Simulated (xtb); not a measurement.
Br$_{3}$Sb, singlet, neutral, held at the GFN2-xTB geometry of its anion: a nearly planar T shape, not the trigonal pyramid of relaxed neutral SbBr$_{3}$.

Here is a job for xtb.
```
$ xtb mol.xyz --gfn 1 --chrg 0 --uhf 0 --json

# file mol.xyz
4

Sb     0.48437488    -0.14074905     0.02308116
Br    -0.13874346    -2.90734237     0.00130489
Br     1.43832259     2.52971228     0.06062194
Br    -2.00538253     0.58272157    -0.09555938
```

Task: What does this run give for the total energy, partial charges in atom order, HOMO-LUMO gap, dipole moment?

Result: 
- total energy: -14.2521 Eh
- partial charges in atom order: Sb1 0.35, Br2 -0.15, Br3 -0.15, Br4 -0.06
- HOMO-LUMO gap: 1.16 eV
- dipole moment: 2.94 D
